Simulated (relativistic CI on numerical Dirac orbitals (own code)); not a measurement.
What each ingredient does to the levels of Fm52+

Base calculation: Dirac-Coulomb-Breit CI, orbitals from a KLI potential per configuration, model QED, unscaled Slater integrals.

Configuration list (outside the closed core [Ar] 3d10): 4s2 4p6 4d10 4f2, 4s2 4p6 4d9 4f3, 4s2 4p5 4d10 4f3, 4s2 4p6 4d10 4f 5s, 4s2 4p6 4d10 4f 5p, 4s 4p6 4d10 4f3, 4s2 4p6 4d10 5s2, 4s2 4p6 4d9 4f2 5s, 4s2 4p6 4d10 4f 5d, 4s2 4p6 4d10 5s 5p, 4s2 4p6 4d9 4f 5s2, 4s2 4p6 4d10 5p2, 4s2 4p6 4d10 5s 5d, 4s2 4p6 4d9 4f2 5p, 4s2 4p6 4d10 4f 5f, 4p6 4d10 4f4. Levels of other configurations are missing.

The lowest level and the first level of each name with at least 55 % of one term (blank where a level has no safe partner in the second run):

```tsv
Level	Base (cm⁻¹)	Shift (cm⁻¹)
4s2 4p6 4d10 4f2 3H_4	0	0
4s2 4p6 4d10 4f2 3F_2	43452	-20234
4s2 4p6 4d10 4f2 3P_0	159453	-49660
4s2 4p6 4d10 4f2 3H_5	189997	-189997
4s2 4p6 4d10 4f2 3F_3	215380	-192161
4s2 4p6 4d10 4f2 1I_6	266351	
4s2 4p6 4d10 4f2 3P_1	304778	-194985
4s2 4p6 4d10 4f2 3H_6	410504	
4s2 4p6 4d10 4f2 3F_4	413199	
4s2 4p6 4d10 4f2 1S_0	600043	-339021
4s2 4p6 4d9 4f3 5G°_2	2680464	-113797
4s2 4p6 4d9 4f3 5D°_0	2784475	-204741
```

At this charge energies of transitions that change n are usually good to better than 1 %, and those within a shell (Δn = 0) to a few per cent.

Problem. One thing was changed in a second run, which moved the levels as shown. Which?
A. non-relativistic limit
B. configuration mixing switched off
C. QED terms removed
D. Breit term removed

Solution. A. Non-relativistic limit. Without relativity the fine structure collapses and s electrons lose their extra binding.

LS names give the leading component of a level, which can be under half, so a name can repeat, a term be missing and a line seem to break the LS rules.

Time and hardware: of two timed runs behind this, the shorter took 0.7 s of wall time and the longer 1.1 s, on one thread (processor not recorded).
